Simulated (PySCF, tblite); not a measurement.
Isomers of C6H9NO2S, one GFN2-xTB conformer each. Single-point energies are computed at PBE0/pcSseg-1 (PySCF, gas phase, no added dispersion term), electronic only.

```csv
SMILES,GFN2-xTB relative energy (kcal/mol)
C=NC1=CCCS(=O)(=O)C1,39.9
C=NC1=CCS(=O)(=O)CC1,38.9
NC(=O)[C@@H]1CC(=O)CCS1,0.0
C/C=N/C1=CCS(=O)(=O)C1,32.1
C=NC1=C(C)CS(=O)(=O)C1,34.3
```

Conformers: `[CH2:1]=[N:2][C:3]1=[CH:4][CH2:5][CH2:6][S:7](=[O:8])(=[O:9])[CH2:10]1` with C1–N2–C3–C4 50°, C3–C4–C5–C6 -26°, C4–C5–C6–S7 58°, C5–C6–S7–O8 51°, C6–S7–C10–C3 41°; `[CH2:1]=[N:2][C:3]1=[CH:4][CH2:5][S:6](=[O:7])(=[O:8])[CH2:9][CH2:10]1` with C1–N2–C3–C4 46°, C3–C4–C5–S6 -51°, C4–C5–S6–O7 -76°, C5–S6–C9–C10 11°, S6–C9–C10–C3 -58°; `[NH2:1][C:2](=[O:3])[C@@H:4]1[CH2:5][C:6](=[O:7])[CH2:8][CH2:9][S:10]1` with H–N1–C2–O3 3° and 173°, N1–C2–C4–C5 -149°, C2–C4–C5–C6 -58°, C4–C5–C6–O7 131°, C5–C6–C8–C9 55°, C6–C8–C9–S10 -60°; `[CH3:1]/[CH:2]=[N:3]/[C:4]1=[CH:5][CH2:6][S:7](=[O:8])(=[O:9])[CH2:10]1` with C2–N3–C4–C5 -50°, C4–C5–C6–S7 20°, C5–C6–S7–O8 -142°, C6–S7–C10–C4 28°, N3–C4–C10–S7 150°; `[CH2:1]=[N:2][C:3]1=[C:4]([CH3:5])[CH2:6][S:7](=[O:8])(=[O:9])[CH2:10]1` with C1–N2–C3–C4 -175°, C3–C4–C6–S7 22°, C4–C6–S7–O8 85°, C6–S7–C10–C3 28°, N2–C3–C10–S7 157°.

What does PBE0/pcSseg-1 give for the same structures?

| SMILES | PBE0/pcSseg-1 E (Eh) | PBE0/pcSseg-1 (kcal/mol) | GFN2-xTB (kcal/mol) | point group |
| --- | --- | --- | --- | --- |
| NC(=O)[C@@H]1CC(=O)CCS1 | -836.77226 | 0.0 | 0.0 | C1 |
| C/C=N/C1=CCS(=O)(=O)C1 | -836.64282 | 81.2 | 32.1 | C1 |
| C=NC1=C(C)CS(=O)(=O)C1 | -836.64114 | 82.3 | 34.3 | C1 |
| C=NC1=CCCS(=O)(=O)C1 | -836.63701 | 84.9 | 39.9 | C1 |
| C=NC1=CCS(=O)(=O)CC1 | -836.63268 | 87.6 | 38.9 | C1 |

Both levels put the same isomer lowest; measured from each level's own lowest isomer, the values differ by up to 49.1 kcal/mol (C/C=N/C1=CCS(=O)(=O)C1: 32.1 against 81.2). As drawn, the lowest has a C=O bond, an N–H bond and a C(=O)–N unit, which the highest lacks; the highest has a C=N bond, an S=O bond and a C=C bond outside aromatic rings, which the lowest lacks. Neighbours under 2.5 kcal/mol apart (C/C=N/C1=CCS(=O)(=O)C1 and C=NC1=C(C)CS(=O)(=O)C1) can change places with a better method, another conformer or zero-point energy.

Which frontier levels, dipoles and rotational constants go with these structures?

```json
{"SMILES": "NC(=O)[C@@H]1CC(=O)CCS1", "HOMO (eV, PBE0/pcSseg-1)": "-6.81", "LUMO (eV)": "-0.34", "dipole (D)": "4.73", "A, B, C (MHz)": "1583, 1145, 865.9"}
{"SMILES": "C/C=N/C1=CCS(=O)(=O)C1", "HOMO (eV, PBE0/pcSseg-1)": "-7.10", "LUMO (eV)": "-1.37", "dipole (D)": "6.51", "A, B, C (MHz)": "3389, 580.6, 558.5"}
{"SMILES": "C=NC1=C(C)CS(=O)(=O)C1", "HOMO (eV, PBE0/pcSseg-1)": "-7.34", "LUMO (eV)": "-1.70", "dipole (D)": "4.33", "A, B, C (MHz)": "1945, 917.2, 722.1"}
{"SMILES": "C=NC1=CCCS(=O)(=O)C1", "HOMO (eV, PBE0/pcSseg-1)": "-7.11", "LUMO (eV)": "-1.34", "dipole (D)": "5.14", "A, B, C (MHz)": "2285, 846.9, 726.0"}
{"SMILES": "C=NC1=CCS(=O)(=O)CC1", "HOMO (eV, PBE0/pcSseg-1)": "-7.04", "LUMO (eV)": "-1.68", "dipole (D)": "5.77", "A, B, C (MHz)": "2765, 753.6, 704.0"}
```

What happens when harmonic zero-point energies from GFN2-xTB frequencies are added?

```csv
SMILES,ZPE (kcal/mol),electronic (kcal/mol),with ZPE (kcal/mol)
NC(=O)[C@@H]1CC(=O)CCS1,91.4,0.0,0.0
C/C=N/C1=CCS(=O)(=O)C1,89.4,81.2,79.3
C=NC1=C(C)CS(=O)(=O)C1,89.2,82.3,80.1
C=NC1=CCCS(=O)(=O)C1,90.0,84.9,83.5
C=NC1=CCS(=O)(=O)CC1,90.1,87.6,86.3
```

The zero-point energies span 2.2 kcal/mol. The order is unchanged.

Wall time of the runs with 19 atoms in the input: PBE0/pcSseg-1 NMR shielding in PySCF (5 runs), 46 s to 2.1 min each. They ran on one thread of Intel Xeon Platinum 8375C or Intel Xeon at 2.5 GHz. The times give a sense of scale. The hosts were shared with other jobs, which can slow a run.
